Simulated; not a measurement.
Pd+, 45 electrons, occupied as [Kr] 4d8 5p1 (not the ground configuration). Method: Dirac Kohn-Sham, PBE, spin-unpolarised, spherical densities, finite nucleus; open shells fill j = l - 1/2 first; Fermi nuclear charge, rms radius 4.5318 fm; computed with a radial shooting solver on a logarithmic mesh with Libxc functionals.

X-ray form factor f0, the Fourier transform of the density (f0(0) = 45):

| sin(theta)/lambda (1/angstrom) | f0 (electrons) |
|---|---|
| 0.05 | 44.216 |
| 0.1 | 42.223 |
| 0.15 | 39.651 |
| 0.2 | 36.895 |
| 0.25 | 34.157 |
| 0.3 | 31.566 |
| 0.4 | 27.111 |
| 0.5 | 23.729 |
| 0.6 | 21.225 |
| 0.8 | 17.688 |
| 1 | 14.872 |
| 1.25 | 11.763 |
| 1.5 | 9.291 |
| 2 | 6.462 |

Cost: the calculation behind this took 0.14 s of wall time on one thread (processor not recorded).
